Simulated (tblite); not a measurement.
CH₃Te, charge +1, singlet, geometry from GFN2-xTB (a state made from the parent by changing its charge); GFN1-xTB run with tblite.

tblite was given this input:
```
$ tblite run mol.xyz --method gfn1 --charge 1 --spin 0 --guess eeq --json tblite.json --no-restart

# file mol.xyz
5

C     -1.78585187    -0.11350895     0.03121048
Te     0.32967253     0.01682145    -0.00433466
H     -2.16148071    -0.84754375    -0.69940252
H     -2.16932593    -0.24143550     1.05604311
H     -2.09705358     0.89531761    -0.31850103
```

Output, abridged:

```
xTB calculator
 | screened Coulomb repulsion
 | Coulomb electrostatics
 |  * isotropic Klopman-Ohno-Mataga-Nishimoto electrostatics
 |  * onsite third-order electrostatics
 | DFT-D3(BJ) dispersion correction

halogen bonding energy    0.0000000000000E+00 Eh
repulsion energy          5.1227023862179E-02 Eh
dispersion energy        -1.0431414487801E-03 Eh
number of electrons       1.2000000000000E+01 e
integral cutoff           2.5289693214950E+01 bohr

------------------------------------------------------------
  cycle        total energy    energy error   density error
------------------------------------------------------------
      1     -6.893591963751  -6.9437758E+00   4.5707636E-01
      2     -6.894414524096  -8.2256035E-04   2.1995226E-01
      3     -6.877578772559   1.6835752E-02   2.4814343E-01
      4     -6.916532419807  -3.8953647E-02   5.0150288E-02
      5     -6.919307659038  -2.7752392E-03   6.5382072E-03
      6     -6.919379481315  -7.1822277E-05   2.3100406E-03
      7     -6.919387005610  -7.5242953E-06   9.4309962E-05
      8     -6.919387017576  -1.1965483E-08   2.1927924E-05
      9     -6.919387017752  -1.7623325E-10   1.3595234E-05
------------------------------------------------------------

electronic energy        -6.9695709001655E+00 Eh
total energy             -6.9193870177521E+00 Eh

Post processing:
 | Mayer-Wiberg bond orders

[Info] JSON dump of results written to 'tblite.json'
```
